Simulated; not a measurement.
Input (CCSD(T)/cc-pVQZ):

Input:
```yaml
crystal:
  periodic: [false, false, false]
  atoms:
    - {symbol: Se, position_ang: [-0.00000000, -0.00000000, -0.04223725]}
    - {symbol: H, position_ang: [0.00000000, 0.00000000, 1.43606650]}
basis:
  gaussian:
    orbitals: cc-pVQZ
total_charge: -1
magnetization: {spin_polarized: false}
correlation: {method: ccsd_t, electrons: outside_noble_gas}
```

Output:

```
Functional definition: HF
integrals: 0.10 GiB planned
602 factors; integrals over basis functions are off by at most 1.1e-3 eV
mean field: 0.22 GiB planned
mean field evaluation 1: about -65320.4120 eV, gradient 1.3e1 eV
mean field evaluation 2: about -65320.4319 eV, gradient 1.3e1 eV
mean field evaluation 4: about -65320.9088 eV, gradient 1.1e0 eV
mean field evaluation 8: about -65320.9177 eV, gradient 8.5e-5 eV
mean field evaluation 16: about -65320.8788 eV, gradient 1.1e0 eV
mean field -65320.91774203 eV, -2400.4994509113 hartree, gradient 3.9e-6 eV, S^2 0.000000; 0 other end points of the search recorded, 0 dependent functions left out
14 core orbitals not correlated
reference -65320.91774203 eV, -2400.4994509113 hartree; 4, 4 occupied and 80, 80 virtual orbitals, 602 factors
second order -5.02347479 eV of doubles, -0.00000000 eV of singles
coupled cluster: 0.20 GiB planned
cycle   1  -5.34596399 eV  change   -3.2e-1 eV  update   4.5e-2
cycle   2  -5.47294549 eV  change   -1.3e-1 eV  update   1.4e-2
cycle   3  -5.48225277 eV  change   -9.3e-3 eV  update   3.8e-3
cycle   4  -5.48185134 eV  change    4.0e-4 eV  update   1.0e-3
cycle   5  -5.48151417 eV  change    3.4e-4 eV  update   2.4e-4
cycle   6  -5.48146174 eV  change    5.2e-5 eV  update   7.4e-5
cycle   7  -5.48147321 eV  change   -1.1e-5 eV  update   1.8e-5
cycle   8  -5.48147233 eV  change    8.8e-7 eV  update   4.8e-6
perturbative correction -0.24201027 eV, -0.0088937136 hartree
Total energy: -65326.64122463 eV, -2400.7097850174 hartree
```
